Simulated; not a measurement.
Results of a calculation; reference values are marked as such.
The bohrium ion Bh4+, 103 electrons, occupied as [Rn] 5f14 6d3.

Level of theory: Dirac Kohn-Sham, PBEsol, spin-unpolarised, spherical densities, point nucleus; open shells fill j = l - 1/2 first (a radial shooting solver on a logarithmic mesh with Libxc functionals).

Energy parts (hartree):
| part | energy |
|---|---|
| total | -41872.4638 |
| kinetic | 57858.1982 |
| electron-nucleus | -114091.5762 |
| Hartree | 14992.3422 |
| exchange-correlation | -631.4281 |

Orbitals (lengths in bohr, moments of r in powers of bohr; <r^-3> diverges for s and p1/2):
orbital,occ.,eigenvalue (hartree),<r^-3>,<r^4>
1s1/2,2,-6253.078,-,8.191e-08
2s1/2,2,-1243.958,-,0.00001017
2p1/2,2,-1203.604,-,5.514e-06
2p3/2,4,-894.3172,62050,0.00001447
3s1/2,2,-329.6491,-,0.0003649
3p1/2,2,-311.6569,-,0.0003010
3p3/2,4,-237.6256,16490,0.0006038
3d3/2,4,-211.5871,2978,0.0003671
3d5/2,6,-198.2811,2062,0.0004404
4s1/2,2,-92.51923,-,0.006950
4p1/2,2,-84.14468,-,0.006834
4p3/2,4,-63.44471,4721,0.01252
4d3/2,4,-50.96740,826.7,0.01209
4d5/2,6,-47.48366,553.1,0.01405
4f5/2,6,-31.05757,147.9,0.01205
4f7/2,8,-30.05327,135.2,0.01292
5s1/2,2,-23.82670,-,0.1055
5p1/2,2,-20.25007,-,0.1186
5p3/2,4,-14.54770,1291,0.2193
5d3/2,4,-9.50112,199.8,0.3091
5d5/2,6,-8.67934,130.6,0.3654
5f5/2,6,-2.89754,23.15,1.109
5f7/2,8,-2.74684,20.63,1.241
6s1/2,2,-5.09035,-,2.133
6p1/2,2,-3.91651,-,3.055
6p3/2,4,-2.87194,221.9,6.481
6d3/2,3,-1.58594,21.66,19.56
6d5/2,0,-1.49888,13.75,23.58

The highest occupied level is 6d3/2 at -43.156 eV. The density falls to 0.001 e/bohr^3 at r = 3.37 bohr. Summed over all electrons, <r^2> = 46.53 bohr^2, which gives a Langevin (diamagnetic) susceptibility term of -36.9 x 10^-6 cm^3/mol. For comparison, the ionisation energy in NIST's Atomic Spectra Database is 49.0 eV (semi-empirical). In exact Kohn-Sham theory the highest level is minus the ionisation energy, but local and semilocal functionals leave it too shallow, through self-interaction and a potential that decays too fast; potentials with the right tail come closer.

Beside tabulated values, note that spin-unpolarised runs miss the spin-polarisation part of the exchange energy of open shells.

Timing: the calculation behind this took 0.27 s of wall time on one thread (processor not recorded).
